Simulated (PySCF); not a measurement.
C2H3BCl2F2.
Cartesian coordinates in Å at the PBE0-D3(BJ)/def2-SVP level; atoms count from 1:
```xyz
10
C2H3BCl2F2 angstrom
F     -1.0858    1.0163   -1.6810
C     -1.3241   -0.2826   -1.4601
F     -1.7385   -0.3979   -0.1924
Cl    -2.6709   -0.7809   -2.5254
C     -0.0846   -1.1030   -1.6972
B      1.1269   -0.7035   -0.7823
Cl     2.6381   -1.5543   -0.9832
H     -0.3213   -2.1683   -1.5390
H      0.2087   -1.0202   -2.7566
H      1.0830    0.1545    0.0585
```

Method: PySCF 2.14.0, PBE0-D3(BJ)/def2-SVP geometry optimisation, gas phase.

Take the most abundant isotopes and a rigid rotor. The values belong to one conformer with, in the numbering `[F:1][C:2]([F:3])([Cl:4])[CH2:5][BH:6][Cl:7]`, F1–C2–C5–B6 60°, C2–C5–B6–Cl7 -179°.

**Question.** Give the principal moments of inertia and the rotational constants in cm⁻¹.

**Answer.** Ia = 126.86, Ib = 683.64, Ic = 719.20 u·Å²; 505379 MHz·u·Å²/I gives 3984, 739.2 and 702.7 MHz, that is A = 0.13288, B = 0.02466, C = 0.02344 cm⁻¹.

**Question.** Classify the top.

**Answer.** A near-prolate asymmetric top; Ray's κ = -0.978.

**Question.** Is it planar, by Δ = Ic − Ia − Ib?

**Answer.** Not planar: Δ = Ic − Ia − Ib = -91.30 u·Å². For a rigid frame Δ = −2 Σ m c², so Σ m c² = 45.65 u·Å² lies off the ab plane: 1.55 from hydrogen and 44.10 from heavier atoms. The atom farthest from that plane is 1.09 Å away.

**Question.** Where do the levels up to J = 4 lie, in K?

**Answer.** Above 0(0,0), as E/k:
J = 1: 1(0,1) 0.069, 1(1,1) 0.225, 1(1,0) 0.227
J = 2: 2(0,2) 0.208, 2(1,2) 0.362, 2(1,1) 0.367, 2(2,1) 0.834, 2(2,0) 0.834
J = 3: 3(0,3) 0.415, 3(1,3) 0.567, 3(1,2) 0.577, 3(2,2) 1.042, 3(2,1) 1.042, 3(3,1) 1.824, 3(3,0) 1.824
J = 4: 4(0,4) 0.692, 4(1,4) 0.840, 4(1,3) 0.857, 4(2,3) 1.318, 4(2,2) 1.319, 4(3,2) 2.101, 4(3,1) 2.101, 4(4,1) 3.197, 4(4,0) 3.197
The levels of one J sum to (2J + 1)J(J + 1)(A + B + C)/3.

**Question.** Predict some low-J microwave lines.

**Answer.** The dipole components are |μa| = 1.04 D, |μb| = 1.11 D, |μc| = 0.04 D. Intensities carry the squares of the components, which stand as 0.88 : 1.00 : 0.00 (a : b : c). Some of the stronger lines:

| type | branch | J(Ka,Kc) | MHz | lower level (cm⁻¹) |
| --- | --- | --- | --- | --- |
| a | R | 1(0,1) ← 0(0,0) | 1442 | 0.000 |
| a | R | 2(1,2) ← 1(1,1) | 2847 | 0.156 |
| a | R | 2(0,2) ← 1(0,1) | 2884 | 0.048 |
| a | R | 2(1,1) ← 1(1,0) | 2920 | 0.158 |
| b | Q | 1(1,0) ← 1(0,1) | 3281 | 0.048 |
| b | Q | 2(1,1) ← 2(0,2) | 3318 | 0.144 |
| b | R | 1(1,1) ← 0(0,0) | 4686 | 0.000 |
| b | R | 2(1,2) ← 1(0,1) | 6092 | 0.048 |
| b | Q | 2(2,0) ← 2(1,1) | 9733 | 0.255 |
| b | Q | 2(2,1) ← 2(1,2) | 9843 | 0.251 |
| b | R | 2(2,1) ← 1(1,0) | 12654 | 0.158 |
| b | R | 2(2,0) ← 1(1,1) | 12690 | 0.156 |

PBE0-D3(BJ)/def2-SVP frequencies: not computed here. Zero-point vibration and centrifugal distortion are left out. Quadrupole hyperfine structure (11B, 35Cl) is left out.

The PBE0-D3(BJ)/def2-SVP geometry optimisation behind this (10 atoms in its input) took 32 s (wall time) on one thread of Arm Neoverse V2, with a peak memory of 0.52 GiB. The host was shared with other jobs.
